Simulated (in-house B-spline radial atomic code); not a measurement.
# Ionising Th with different functionals

Computed with an all-electron radial atomic-structure program (B-spline basis): scalar-relativistic (spin-free X2C) Hamiltonian, Fermi nucleus of rms radius 5.7848 fm, spin-polarised at highest spin, spherical fractional occupations for the functionals, the average over the highest-spin determinants for Hartree-Fock. The ionisation energy is the difference of two self-consistent energies, [Rn] 6d2 7s2 → [Rn] 6d1 7s2, without Breit or QED terms; ε is the level of the shell that loses the electron (its least bound occupied spin orbital). There is no spin-orbit coupling in this Hamiltonian.

Hybrids are left out here: with spherical fractional occupations of an open shell their exact exchange keeps a self-interaction that integer-occupation calculations don't have.

```
           method          rung  ΔSCF (eV)  -ε(6d) (eV)
     Hartree-Fock  Hartree-Fock       5.50         6.24
         LDA VWN5           LDA       6.60         3.52
         LDA PW92           LDA       6.60         3.51
LDA exchange-only           LDA       5.68         2.73
              PBE           GGA       6.51         3.45
           PBEsol           GGA       6.53         3.46
             BLYP           GGA       6.24         3.16
             RPBE           GGA       6.49         3.44
             PW91           GGA       6.55         3.48
             BP86           GGA       6.61         3.54
             AM05           GGA       6.49         3.43
             OLYP           GGA       6.37         3.30
             TPSS      meta-GGA       6.48         3.43
             SCAN      meta-GGA       6.64         3.57
           r2SCAN      meta-GGA       6.57         3.56
          revTPSS      meta-GGA       6.50         3.45
```

(1) How do they compare with the NIST value?

Results:

(1) NIST lists 6.307 eV (measured, ground level to ground level). Errors run from -0.81 to +0.33 eV; OLYP is closest (+0.06 eV), but part of that can be cancellation, since the calculations leave out spin-orbit coupling, Breit-QED terms, multiplet and fine-structure energies. Hartree-Fock also lacks correlation.

Run times: 16 timed runs behind this took 0.46 to 0.92 s of wall time each (median 0.53 s), on one thread (processor not recorded).
